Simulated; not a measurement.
Reactions of `[CH3][GeH2][CH]=O`.

Computed with an electronic-structure code on PBE0-D4/def2-TZVP structures; ΔE is electronic, products minus reactants. CBS: MP2 limit from def2 TZ/QZ plus the TZ coupled-cluster correction, frozen cores. This one scheme is used for every species. Functionals use def2-TZVPP. Elements past krypton have def2 core potentials. For Br, Ge, I outer-core shells are correlated without core-valence functions, which leaves a few kJ/mol of doubt a bond. Scalar relativity is left out up to krypton. One conformer a species, not always the lowest.

| reaction | MP2/CBS(def2) (kcal/mol) | ωB97M-V (kcal/mol) | CCSD(T)/CBS(def2) (kcal/mol) |
| --- | --- | --- | --- |
| `[CH3][GeH2][CH]=O` + `CCCBr` → `C[CH2][GeH2][CH3]` + `O=CCBr` | -5.4 | -4.2 | -4.6 |
| `[CH3][GeH2][CH]=O` + BH₃ → `[BH2][GeH2][CH]=O` + CH₄ | -1.2 | -1.8 | -2.6 |
| `[CH3][GeH2][CH]=O` + CH₃SH → `C[S][GeH2][CH3]` + `C=O` | -18.1 | -15.6 | -16.5 |
| `[CH3][GeH2][CH]=O` + `B[SiH2]O[SiH2]F` → `[BH2][GeH2][CH]=O` + `C[SiH2]O[SiH2]F` | -8.1 | -7.7 | -7.8 |
| `[CH3][GeH2][CH]=O` + `N[SiH](Br)CO` → `[CH3][GeH2][Br]` + `N[SiH](C=O)CO` | 6.5 | 5.6 | 5.9 |
| `[CH3][GeH2][CH]=O` + `[AlH2][SiH3]` → `O=[CH][GeH2][SiH3]` + `[CH3][AlH2]` | -6.6 | -6.6 | -5.4 |
| `[CH3][GeH2][CH]=O` + `BO[CH2][GeH3]` → `B[O][GeH2][CH3]` + `O=C[CH2][GeH3]` | -38.9 | -35.6 | -36.3 |
| `[CH3][GeH2][CH]=O` + HI → `[CH3][GeH2][I]` + `C=O` | -29.4 | -25.9 | -26.9 |
| `[CH3][GeH2][CH]=O` + `C#CO` → `C#C[O][GeH2][CH3]` + `C=O` | -18.5 | -16.6 | -17.2 |
| `[CH3][GeH2][CH]=O` + `N=CC[SiH3]` → `[CH3][GeH2][CH]=N` + `O=CC[SiH3]` | -3.3 | -3.1 | -3.3 |

Largest T1 diagnostic: 0.016, for `[BH2][GeH2][CH]=O`.

Wall times of runs on species here (2 to 14 atoms): PBE0-D4/def2-TZVPP single point (28 runs), 0.25 to 6.5 s each on 2 to 4 threads, plus one NVIDIA H100 GPU for one of the runs; CCSD(T)/def2-TZVPP single point (28 runs), 0.55 s to 6.1 min each on 2 to 4 threads, plus one NVIDIA H100 GPU for 2 of the runs. They ran on various AMD EPYC, Arm Neoverse and Intel Xeon processors (where recorded). Some hosts and some GPUs were shared with other jobs. The program was a development build.
